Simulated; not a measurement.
Species: the scandium ion Sc4+. Configuration: [Ne] 3s1.5 3p5 3d0.5 (fractional occupations, a model configuration).

Calculated with a radial shooting solver on a logarithmic mesh with Libxc functionals: Dirac Kohn-Sham, PBE, spin-unpolarised, spherical densities, finite nucleus; open shells fill j = l - 1/2 first; Fermi nuclear charge, rms radius 3.5459 fm.

Energy parts (hartree):
total: -758.69360
kinetic: 765.48572
electron-nucleus: -1769.43020
Hartree: 282.52358
exchange-correlation: -37.27270

Orbitals (lengths in bohr, moments of r in powers of bohr; <r^-3> diverges for s and p1/2):
orbital  occ.  eigenvalue (hartree)  <1/r>  <r^-3>  small-component weight
1s1/2       2             -163.7507  20.77       -                5.65e-03
2s1/2       2             -19.54213  4.312       -                9.67e-04
2p1/2       2             -16.50106  4.241       -                9.46e-04
2p3/2       4             -16.32990  4.192   220.6                9.37e-04
3s1/2     1.5              -3.90563  1.364       -                2.12e-04
3p1/2       2              -3.10094  1.262       -                1.88e-04
3p3/2       3              -3.07924  1.253   28.14                1.86e-04
3d3/2     0.5              -1.85901  1.028   2.517                1.29e-04
3d5/2       0              -1.85687  1.026   2.496                1.29e-04

The highest occupied level is 3d3/2 at -50.586 eV. Summed over all electrons, <r^2> = 10.56 bohr^2, which gives a Langevin (diamagnetic) susceptibility term of -8.36 x 10^-6 cm^3/mol. The density falls to 0.001 e/bohr^3 at r = 2.64 bohr. The electron density at the nucleus is 7245 e/bohr^3.

Run on one thread of a shared host, so times are rough (Intel(R) Xeon(R) Platinum 8259CL CPU @ 2.50GHz): 0.16 s of CPU time, 0.16 s wall, 13 iterations on 2189 mesh points.
